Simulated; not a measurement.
## Abstraction of Cl: C2H5Cl2In + C2H3O → C2H5ClIn + C2H3ClO

Species: C2H5Cl2In `C[CH2][In]([Cl])[Cl]`, singlet; C2H3O (acetyl radical) `C[C]=O`, doublet; C2H5ClIn `C[CH2][In][Cl]`, doublet; C2H3ClO (acetyl chloride) `CC(=O)Cl`, singlet. A radical takes Cl: the energy is the difference in strength between the In–Cl bond broken and the C–Cl bond made.

Shapes, held fixed at every level: PBE0-D4/def2-TZVP. Flexible molecules stand in one conformer, not always the lowest. Programs: an electronic-structure code. Electronic energies: no zero-point or thermal term.

| level | kind | ΔE (kJ/mol) | less CCSD(T)/def2-TZVPP | core time (sum over the molecules) |
| --- | --- | --- | --- | --- |
| B3LYP-D4/def2-TZVPP | global hybrid | +9.7 | -21.2 | 83 s |
| PBE0-D4/def2-TZVPP | global hybrid | +14.1 | -16.8 | 61 s |
| wB97M-V/def2-TZVPP | range-separated hybrid | +27.0 | -3.9 | 2.7 min |
| wB97X-V/def2-TZVPP | range-separated hybrid | +36.3 | +5.4 | 2.5 min |
| B2PLYP/def2-TZVPP | double hybrid | +22.8 | -8.1 | 82 s |
| CCSD/def2-TZVPP | coupled cluster or CI | +35.2 | +4.3 | – |
| CCSD(T)/def2-TZVPP | coupled cluster or CI | +30.9 | 0.0 | 3.5 min |

The highest level, CCSD(T)/def2-TZVPP, gives ΔE = +30.9 kJ/mol; the levels span +9.7 to +36.3. The column of differences is taken from that level and isn't an error. No measured value is set beside it here. Spin contamination: C2H5ClIn (⟨S²⟩ up to 0.80). Open shells run unrestricted. For atoms past krypton def2 sets carry core potentials with scalar relativity. Outer-core shells of In are correlated, in sets that cover them unevenly. Core time is wall time times threads, on shared x86 and Arm servers, and rough.

Timing: 26 timed runs behind this (inputs of 6 to 10 atoms) needed 1.3 to 40 s of wall time each (median 14 s), on 2 to 4 threads of AMD EPYC 7R13 or Arm Neoverse V1 (where recorded), plus one NVIDIA H100 GPU for 2 of the runs. Some hosts and some GPUs were shared with other jobs. The program was a development build.
